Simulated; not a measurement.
Cost and result up the ladder for Cu(IH)H (C3H5CuN2) (11 atoms). The state is a singlet with charge 0. Geometry: PBE-D4/def2-SVP.

| atom | x (Å) | y (Å) | z (Å) |
| --- | --- | --- | --- |
| C1 | 0.1812 | 0.2979 | -0.6263 |
| C2 | -0.4434 | -1.2232 | 0.9824 |
| C3 | -0.3051 | -0.0069 | 1.6013 |
| Cu4 | 0.6615 | 1.0872 | -2.2832 |
| N5 | -0.1441 | -1.0044 | -0.3538 |
| N6 | 0.0705 | 0.8834 | 0.6069 |
| H7 | -0.1559 | -1.7178 | -1.0827 |
| H8 | -0.7248 | -2.2013 | 1.3830 |
| H9 | -0.4424 | 0.2827 | 2.6470 |
| H10 | 0.2527 | 1.8773 | 0.7466 |
| H11 | 1.0497 | 1.7251 | -3.6212 |

The program on 4 threads of Arm Neoverse V1 on a shared host. Times are rough, and most runs start from the orbitals of an earlier one. ωB97M-V/def2-TZVP serves as the yardstick here, not as an exact answer. Differences are given only for rows in sets of like size (and for xTB, whose basis is part of the method), since another set adds its own error. Binding counts from free atoms at the same level (C triplet, Cu doublet, N quartet, H doublet; other spins of the atoms weren't run), without zero-point energy or a counterpoise term.

Correlated methods freeze 14 core orbitals. The rows differ in basis, and correlated rows in double-zeta sets carry the largest basis error. No other spin state of charge 0 was run.

Correlated methods converge slowly with the basis, most of all in double-zeta sets.

```tsv
level	functions	wall time	binding energy per atom (eV)	difference from ωB97M-V/def2-TZVP (eV)	remarks
PBE-D4/def2-SVP	126	1.6 s	4.38	–	–
PBE0-D4/def2-SVP	126	2 s	4.21	–	–
PBE-D4/def2-TZVP (with forces)	230	3.6 s	4.28	0.18	–
MP2/def2-TZVP	230	4.5 s	4.03	-0.07	test for broken spin undecided
PBE0-D4/def2-TZVP	230	4.8 s	4.13	0.03	–
r2SCAN-D4/def2-TZVP	230	6.5 s	4.12	0.01	–
ωB97X-V/def2-TZVP	230	12 s	4.10	0.00	–
ωB97M-V/def2-TZVP	230	13 s	4.10	0.00	–
B97M-V/def2-TZVP	230	14 s	4.09	-0.01	–
CCSD(T)/def2-SVP	126	18 s	3.87	–	test for broken spin undecided
```
